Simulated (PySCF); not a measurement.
AlCl₂F (SMILES [F][Al]([Cl])[Cl]), singlet, geometry from GFN2-xTB (such geometries of metal compounds can be far from the true shape); PySCF with HF/6-31G, IEF-PCM(n-hexane).

PySCF was given this input:
```python
from pyscf import gto, scf, solvent

mol = gto.M(
    atom='''
Al    0.26049093   -0.08764429   -0.04175947
F     1.81131056   -0.60943016   -0.29037235
Cl   -0.55281511   -0.51900402    1.75475633
Cl   -0.60531295    0.90866562   -1.56909608
''',
    basis='6-31g',
    verbose=4,
)

mf = scf.RHF(mol)
mf = mf.PCM()
mf.with_solvent.method = 'IEF-PCM'
mf.with_solvent.eps = 1.8819
mf.with_solvent.vdw_scale = 1.0
mf.kernel()
```

It wrote (shortened):

```
PySCF version 2.14.0

[INPUT] verbose = 4
[INPUT] num. atoms = 4
[INPUT] num. electrons = 56
[INPUT] charge = 0
[INPUT] spin (= nelec alpha-beta = 2S) = 0
[INPUT] symmetry False subgroup None
[INPUT] Mole.unit = angstrom
[INPUT] Symbol           X                Y                Z      unit          X                Y                Z       unit  Magmom
[INPUT]  1 Al     0.260490930000  -0.087644290000  -0.041759470000 AA    0.492256515633  -0.165623704482  -0.078913961407 Bohr   0.0
[INPUT]  2 F      1.811310560000  -0.609430160000  -0.290372350000 AA    3.422880884933  -1.151656094450  -0.548724215646 Bohr   0.0
[INPUT]  3 Cl    -0.552815110000  -0.519004020000   1.754756330000 AA   -1.044669155421  -0.980775455348   3.316008879047 Bohr   0.0
[INPUT]  4 Cl    -0.605312950000   0.908665620000  -1.569096080000 AA   -1.143875695153   1.717129160608  -2.965161854329 Bohr   0.0

nuclear repulsion = 247.327130055984
number of shells = 26
number of NR pGTOs = 160
number of NR cGTOs = 48
basis = 6-31g
ecp = {}

******** <class 'pyscf.solvent._attach_solvent.PCMRHF'> ********
method = PCMRHF
initial guess = minao
damping factor = 0
level_shift factor = 0
DIIS = <class 'pyscf.scf.diis.CDIIS'>
diis_start_cycle = 1
diis_space = 8
diis_damp = 0
SCF conv_tol = 1e-09
SCF conv_tol_grad = None
SCF max_cycles = 50
direct_scf = True
direct_scf_tol = 1e-13
******** <class 'pyscf.solvent.pcm.PCM'> (In testing) ********

WARN: PCM is an experimental feature. It is still in testing.
Features and APIs may be changed in the future.

lebedev_order = 29 (302 grids per sphere)
eps = 1.8819
frozen = False
Set gradient conv threshold to 3.16228e-05
Initial guess from minao.
PCM E_diel = -0.00141349274309521
Solvent Energy = -0.00141349274309521
init E= -1260.70517617701
  HOMO = -0.448977476291128  LUMO = -0.00228392874538774  gap/eV = 12.15515
PCM E_diel = -0.0269545402784246
Solvent Energy = -0.0269545402784246
cycle= 1 E= -1260.36842636336  delta_E= 0.337  |g|= 0.52  |ddm|= 1.89
  HOMO = -0.47452905649857  LUMO = 0.0544010407103657  gap/eV = 14.39292
PCM E_diel = -0.0183388726601027
Solvent Energy = -0.0183388726601027
cycle= 2 E= -1260.4176101773  delta_E= -0.0492  |g|= 0.305  |ddm|= 0.819
  HOMO = -0.48398961734526  LUMO = 0.0578094664047741  gap/eV = 14.74310
PCM E_diel = -0.0197307133563193
Solvent Energy = -0.0197307133563193
cycle= 3 E= -1260.43205137519  delta_E= -0.0144  |g|= 0.0266  |ddm|= 0.197
  HOMO = -0.485790821885931  LUMO = 0.0629974964421074  gap/eV = 14.93329
PCM E_diel = -0.0198573540789942
Solvent Energy = -0.0198573540789942
cycle= 4 E= -1260.43231407383  delta_E= -0.000263  |g|= 0.00632  |ddm|= 0.0471
  HOMO = -0.483578086988066  LUMO = 0.0635540888076831  gap/eV = 14.88822
PCM E_diel = -0.0198653141752285
Solvent Energy = -0.0198653141752285
cycle= 5 E= -1260.43233225203  delta_E= -1.82e-05  |g|= 0.00127  |ddm|= 0.0138
  HOMO = -0.483879977885453  LUMO = 0.063337517060936  gap/eV = 14.89055
PCM E_diel = -0.0198878941102464
Solvent Energy = -0.0198878941102464
cycle= 6 E= -1260.43233351663  delta_E= -1.26e-06  |g|= 0.000316  |ddm|= 0.0037
  HOMO = -0.483861672594816  LUMO = 0.0633264507995621  gap/eV = 14.88975
PCM E_diel = -0.0198892919919108
Solvent Energy = -0.0198892919919108
cycle= 7 E= -1260.43233360775  delta_E= -9.11e-08  |g|= 6.33e-05  |ddm|= 0.000997
  HOMO = -0.483855263661884  LUMO = 0.0633287252712402  gap/eV = 14.88963
PCM E_diel = -0.0198887542256863
Solvent Energy = -0.0198887542256863
cycle= 8 E= -1260.43233361134  delta_E= -3.6e-09  |g|= 9.12e-06  |ddm|= 0.000214
  HOMO = -0.483854629679409  LUMO = 0.0633288337454518  gap/eV = 14.88962
PCM E_diel = -0.019888623347144
Solvent Energy = -0.019888623347144
cycle= 9 E= -1260.4323336114  delta_E= -5.87e-11  |g|= 9.85e-07  |ddm|= 2.92e-05
  HOMO = -0.483854616453981  LUMO = 0.0633288938962089  gap/eV = 14.88962
PCM E_diel = -0.0198886229026806
Solvent Energy = -0.0198886229026806
Extra cycle  E= -1260.4323336114  delta_E= 6.82e-13  |g|= 3.94e-07  |ddm|= 1.67e-06
converged SCF energy = -1260.4323336114
```
